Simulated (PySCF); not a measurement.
Q: Give a PBE0-D3(BJ)/def2-SVP geometry of `FC(Br)Br`.

A: 
Z-matrix in Å and degrees, rows numbered from 1:
```
F 
C   1  1.3303
Br  2  1.9305  1  109.77
Br  2  1.9309  1  109.77  3  -123.56
H   2  1.0971  1  110.54  3   118.25
```

The calculation used PBE0-D3(BJ)/def2-SVP geometry optimisation, gas phase (PySCF 2.14.0).

Point group: Cs (tolerance 0.08 Å). PBE0-D3(BJ)/def2-SVP frequencies: not computed here.

Time: 22 s; peak memory 0.41 GiB. Hardware: Intel Xeon Platinum 8488C, one thread (shared host). These figures are those of the optimisation.

---

Question: What does the BHandHLYP/6-31+G* structure of `C(C#N)=O` (cyanoformaldehyde) look like in three dimensions?

Answer: 
```xyz
5
C2HNO angstrom
N      1.8817    0.5360    0.4783
C      0.8164    0.2121    0.2026
C     -0.5608   -0.1556   -0.1483
O     -0.9312   -1.2896   -0.1683
H     -1.2108    0.6881   -0.3879
```

Any rigid rotation of these coordinates is as good. Atoms count from 1 in this order. The 4 heavy atoms lie in one plane (0.002 Å rms).

Bonds between heavy atoms (Å): N1≡C2 1.147, C2–C3 1.468, C3=O4 1.193.

Method used: BHandHLYP/6-31+G* geometry optimisation, gas phase in PySCF 2.14.0.

Point group: Cs (every atom within 0.08 Å of its image). No frequency check.

---

Problem. What does the PBE0-D3(BJ)/def2-TZVP structure of 2,2-chlorofluoropropane (`CC(C)(F)Cl`) look like in three dimensions?

Solution. 
Z-matrix in Å and degrees, rows numbered from 1:
```
C 
C   1  1.5058
C   2  1.5057  1  114.81
F   2  1.3714  1  108.49  3  -121.54
Cl  2  1.8017  1  109.03  3   122.66
H   1  1.0923  2  108.99  3    59.52
H   1  1.0895  2  110.38  3   -60.39
H   1  1.0894  2  110.04  3   179.17
H   3  1.0896  2  110.36  1    60.26
H   3  1.0923  2  108.98  1   -59.55
H   3  1.0893  2  110.07  1  -179.27
```

Method: PBE0-D3(BJ)/def2-TZVP geometry optimisation, gas phase in PySCF 2.14.0.

Point group: Cs (every atom within 0.08 Å of its image). Whether it is a minimum is left open (no frequencies).

Hardware: an AMD EPYC 9R45 with one thread, shared host. Cost: 57 s of wall time, 0.75 GiB resident at most. These figures are those of the optimisation.

---

Task: Write Cartesian coordinates for `[NH3+][BH2-]F` as optimised with PBE0-D3(BJ)/def2-SVP.

Result: 
```
atom  x, y, z in Å
N1     0.766    0.120    0.107
B2    -0.871   -0.028   -0.108
F3    -1.216    1.164   -0.737
H4     1.155   -0.706    0.563
H5     1.232    0.243   -0.794
H6     0.977    0.937    0.682
H7    -1.302   -0.147    1.037
H8    -0.979   -1.029   -0.813
```

Any rigid rotation of these coordinates is as good. Atoms count from 1 in this order. N1 (nitrogen bonded to B and 3 H) is tetrahedral (angles from 107.9° to 111.2°). B2 (four-coordinate boron) is distorted tetrahedral (angles from 103.1° to 115.1°).

Bonds between heavy atoms (Å): N1–B2 1.658, B2–F3 1.392.

Computed with PySCF 2.14.0, PBE0-D3(BJ)/def2-SVP geometry optimisation, gas phase.

Point group: Cs (every atom within 0.08 Å of its image). No PBE0-D3(BJ)/def2-SVP frequencies stand behind this structure, so it isn't proved a minimum.
